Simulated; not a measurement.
Task: Neutral livermorium, 116 electrons, occupied as [Rn] 5f14 6d10 7s2 7p4 (a chosen configuration; the ground configuration is not known). Method: Dirac Kohn-Sham, revPBE, spin-unpolarised, spherical densities, finite nucleus; open shells fill j = l - 1/2 first; Fermi nuclear charge, rms radius 6.12 fm (estimated from 0.836 A^(1/3) + 0.57 fm); computed with a radial shooting solver on a logarithmic mesh with Libxc functionals.

Spin-orbit splittings of the eigenvalues, e(l+1/2) - e(l-1/2), with zeta = 2 splitting/(2l+1) and mean radii in bohr:

shell  occ.  splitting (eV)  zeta (eV)  <r> j=l-1/2  <r> j=l+1/2
2p        6           13320       8879      0.02864      0.04281
3p        6            3240       2160      0.09192       0.1172
3d       10           526.5      210.6      0.09964       0.1063
4p        6           934.3      622.9       0.2096       0.2552
4d       10           144.5      57.80       0.2462       0.2579
4f       14           43.01      12.29       0.2368       0.2423
5p        6           274.3      182.9       0.4272       0.5146
5d       10           37.77      15.11       0.5396       0.5646
5f       14           8.525      2.436       0.6346       0.6494
6p        6           62.63      41.75       0.8907        1.109
6d       10           5.534      2.213        1.364        1.459
7p        4               ?          ?        2.367        3.462

Estimate the 7p splitting.

Result: 6.169 eV (zeta = 4.113 eV).

Run time: the calculation behind this needed 0.25 s (wall time) on one thread (processor not recorded).
